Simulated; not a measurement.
Results of a calculation; reference values are marked as such.
Fm I, 100 electrons, occupied as [Rn] 5f13 7s1 (not the ground configuration).

Code: a radial shooting solver on a logarithmic mesh with Libxc functionals. Model: scalar-relativistic Kohn-Sham, PBE, spin-unpolarised, spherical densities, finite nucleus; Fermi nuclear charge, rms radius 5.89 fm (estimated from 0.836 A^(1/3) + 0.57 fm).

Energy parts (eV):
part                       energy
total                  -944036.57
kinetic                1153393.93
electron-nucleus      -2430310.31
Hartree                 347865.04
exchange-correlation    -14985.23

Orbitals (lengths in bohr, moments of r in powers of bohr; <r^-3> diverges for s and p1/2):
| orbital | occ. | eigenvalue (eV) | <r^2> | <r^-3> |
|---|---|---|---|---|
| 1s | 2 | -142554.3 | 0.0002050 | - |
| 2s | 2 | -27542.76 | 0.003026 | - |
| 2p | 6 | -22140.77 | 0.002844 | 68330 |
| 3s | 2 | -7129.745 | 0.01943 | - |
| 3p | 6 | -5658.173 | 0.02161 | 17130 |
| 3d | 10 | -4541.136 | 0.01814 | 1750 |
| 4s | 2 | -1896.204 | 0.08808 | - |
| 4p | 6 | -1417.145 | 0.1054 | 4707 |
| 4d | 10 | -991.5213 | 0.1139 | 445.5 |
| 4f | 14 | -561.0606 | 0.1078 | 102.8 |
| 5s | 2 | -430.3540 | 0.3593 | - |
| 5p | 6 | -276.8172 | 0.4648 | 1214 |
| 5d | 10 | -131.3038 | 0.6291 | 96.24 |
| 5f | 13 | -0.4920 | 2.006 | 10.66 |
| 6s | 2 | -55.4892 | 1.786 | - |
| 6p | 6 | -21.4264 | 3.077 | 165.9 |
| 7s | 1 | -3.0306 | 20.56 | - |

The highest occupied level is 5f at -0.492 eV. Summed over all electrons, <r^2> = 82.30 bohr^2, which gives a Langevin (diamagnetic) susceptibility term of -65.2 x 10^-6 cm^3/mol. The electron density at the nucleus is 1.368e+07 e/bohr^3 (large components only). The density falls to 0.001 e/bohr^3 at r = 4.67 bohr.

Timing: the run behind this took 0.72 s (wall time) on one thread (processor not recorded).
